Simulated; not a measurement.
A set of 12 reactions (carbene extrusion), with CCSD(T)/CBS values in kJ/mol:

| reaction | ΔE |
| --- | --- |
| `CN[CH2][GeH3]` → `[CH2]` (triplet) + `N[CH2][GeH3]` | 410.4 |
| `N[Si](N)(F)CF` → `[CH2]` (triplet) + `N[Si](N)(F)F` | 202.5 |
| `CC1CCC(=O)O1` → `O=C1CCCO1` + `[CH2]` (triplet) | 452.9 |
| `CCCF` → `CCF` + `[CH2]` (triplet) | 435.6 |
| `C=NB(C)F` → `C=NBF` + `[CH2]` (triplet) | 484.0 |
| `NBOCF` → `[CH]F` + `NBO` | 350.0 |
| `C/C(Cl)=C/CO` → `[CH2]` (triplet) + `OC/C=C/Cl` | 455.0 |
| `CC[CH](F)[AlH2]` → `C[CH2][AlH2]` + `[CH]F` | 359.5 |
| `[CH3][GeH]([NH2])[Cl]` → `[CH2]` (triplet) + `[NH2][GeH2][Cl]` | 480.2 |
| `FC[C@@H](F)[C@H](F)CF` → `FCC(F)CF` + `[CH]F` | 378.5 |
| `CCOCF` → `[CH]F` + `CCO` | 369.5 |
| `CCOCF` → `COCF` + `[CH2]` (triplet) | 448.6 |

Computed with an electronic-structure code on PBE0-D4/def2-TZVP structures; ΔE is electronic, products minus reactants. CBS: MP2 limit from def2 TZ/QZ plus the TZ coupled-cluster correction, frozen cores. This one scheme is used for every species. Double bonds are as drawn, so ΔE can hold a change between cis and trans. Functionals use def2-TZVPP. B3LYP here is the variant with VWN-RPA as its local correlation; programs differ in this. Triplets are unrestricted, without spin–orbit coupling. For Ge outer-core shells are correlated without core-valence functions, which leaves a few kJ/mol of doubt a bond. Scalar relativity is left out up to krypton. Each species was taken in one conformer, which may not be the lowest.

Question: Give the mean, mean absolute and largest difference (level minus CCSD(T)/CBS, kJ/mol) for: PBE-D4, PBE0-D4, ωB97X-V, ωB97M-V, B2PLYP, PBE, PBE0, B3LYP, HF/def2-TZVPP, MP2/def2-TZVPP, HF/def2-QZVPP, SCS-MP2/def2-QZVPP, MP2/CBS(def2), CCSD/CBS(def2). (An estimate is asked.)

Answer: Computed: 
```tsv
level	mean	mean absolute	largest
PBE-D4	10.6	10.6	27.8
PBE0-D4	7.0	10.7	26.6
ωB97X-V	10.7	10.7	22.6
ωB97M-V	2.1	2.6	11.3
B2PLYP	-6.8	7.8	-12.8
PBE	4.1	6.4	21.0
PBE0	1.4	11.7	22.1
B3LYP	-14.5	14.5	-22.4
HF/def2-TZVPP	-112.9	112.9	-153.8
MP2/def2-TZVPP	7.8	8.9	22.3
HF/def2-QZVPP	-113.4	113.4	-154.4
SCS-MP2/def2-QZVPP	8.0	8.0	10.6
MP2/CBS(def2)	16.6	16.6	26.2
CCSD/CBS(def2)	-8.6	8.6	-12.8
```

The largest T1 diagnostic in the set is 0.018, for `[CH]F` (customary mark 0.02).

CCSD(T)/CBS is a level of theory with its own doubt, and the functionals carry their triple-zeta basis error, so these figures describe this set and don't rank the functionals.

Wall-clock times of runs on species here (3 to 15 atoms): PBE-D4/def2-TZVPP single point (25 runs), 0.5 to 16 s each on 2 to 8 threads, plus one NVIDIA H100 GPU for 2 of the runs; CCSD(T)/def2-QZVPP single point (3 runs), 5.5 to 8.5 s each on 2 threads, plus one NVIDIA H100 GPU for one of the runs; MP2/def2-QZVPP single point (22 runs), 9.5 to 75 s each on 2 to 8 threads, plus one NVIDIA H100 GPU for 2 of the runs; CCSD(T)/def2-TZVPP single point (25 runs), 1 s to 8.8 min each on 2 to 8 threads, plus one NVIDIA H100 GPU for 2 of the runs. They ran on various AMD EPYC, Arm Neoverse and Intel Xeon processors (where recorded). Some hosts and some GPUs were shared, so the times are rough. The program was a development build.
